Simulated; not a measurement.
Reactions of ClFH3NSn, SMILES `[NH2][SnH]([F])[Cl]`.

Gas-phase electronic energies from the program, PBE0-D4/def2-TZVP geometries. CCSD(T)/CBS is the MP2 limit (def2-TZVPP, def2-QZVPP) plus CCSD(T) − MP2 in def2-TZVPP, frozen cores. This one scheme is used for every species, atoms too. Functionals use def2-TZVPP. Open shells (•) are unrestricted, without spin–orbit coupling. Spin–orbit coupling would lower the free atoms: a little for Cl. Elements past krypton have def2 core potentials. For Sn outer-core shells are correlated without core-valence functions, so the limit isn't a true one: a few kJ/mol of doubt a bond, and 10 to 20 or more in all where bonds break to atoms. Each species was taken in one conformer, which may not be the lowest.

```json
{"reaction": "`[NH2][SnH]([F])[Cl]` + H₂ → `[NH2][SnH2][F]` + HCl", "CCSD(T)/CBS(def2) (kJ/mol)": "76"}
{"reaction": "`[NH2][SnH]([F])[Cl]` + CH₃NH₂ → `C[NH][SnH]([F])[Cl]` + NH₃", "CCSD(T)/CBS(def2) (kJ/mol)": "-3"}
{"reaction": "`[NH2][SnH]([F])[Cl]` → `[F][Sn][Cl]` + NH₃", "CCSD(T)/CBS(def2) (kJ/mol)": "?"}
{"reaction": "`[NH2][SnH]([F])[Cl]` → HCl + `[NH2][Sn][F]`", "CCSD(T)/CBS(def2) (kJ/mol)": "50"}
{"reaction": "`[NH2][SnH]([F])[Cl]` + CH₃SH → `C[S][SnH]([F])[Cl]` + NH₃", "CCSD(T)/CBS(def2) (kJ/mol)": "-62"}
{"reaction": "`[NH2][SnH]([F])[Cl]` + `C=CC(F)(F)Cl` → `[NH2][Sn]([F])([Cl])[Cl]` + `C=CC(F)F`", "CCSD(T)/CBS(def2) (kJ/mol)": "-140"}
{"reaction": "`[NH2][SnH]([F])[Cl]` → Cl• + `[NH2][SnH][F]`•", "CCSD(T)/CBS(def2) (kJ/mol)": "400"}
{"reaction": "`[NH2][SnH]([F])[Cl]` + H₂ → `[NH2][SnH2][Cl]` + H–F", "CCSD(T)/CBS(def2) (kJ/mol)": "?"}
{"reaction": "`[NH2][SnH]([F])[Cl]` + `CSC(C)N` → `C[S][SnH]([F])[Cl]` + `CC(N)N`", "CCSD(T)/CBS(def2) (kJ/mol)": "-34"}
{"reaction": "`[NH2][SnH]([F])[Cl]` + CH₄ → `[CH3][SnH]([NH2])[Cl]` + H–F", "CCSD(T)/CBS(def2) (kJ/mol)": "?"}
```

Question: Fill in the missing values. (Best estimate.)

Answer: The calculation gave: `[NH2][SnH]([F])[Cl]` → `[F][Sn][Cl]` + NH₃: -39.4 kJ/mol; `[NH2][SnH]([F])[Cl]` + H₂ → `[NH2][SnH2][Cl]` + H–F: +40.0 kJ/mol; `[NH2][SnH]([F])[Cl]` + CH₄ → `[CH3][SnH]([NH2])[Cl]` + H–F: +73.2 kJ/mol.

Largest T1 diagnostic: 0.018, for `[NH2][SnH][F]`•.

Wall-clock times of runs on species here (2 to 14 atoms): PBE0-D4/def2-TZVPP single point (21 runs), 0.05 to 4.3 s each on 2 to 4 threads; CCSD(T)/def2-TZVPP single point (21 runs), 0.1 s to 6.3 min each on 2 to 4 threads, plus one NVIDIA H100 GPU for 2 of the runs; MP2/def2-QZVPP single point (13 runs), 3.8 to 40 s each on 2 to 4 threads; PBE0-D4/def2-TZVP vibrational analysis (18 runs), 0.15 s to 3.5 min each on 2 to 4 threads. They ran on various AMD EPYC, Arm Neoverse and Intel Xeon processors (where recorded). Some hosts and some GPUs were shared, so the times are rough. The program was a development build.
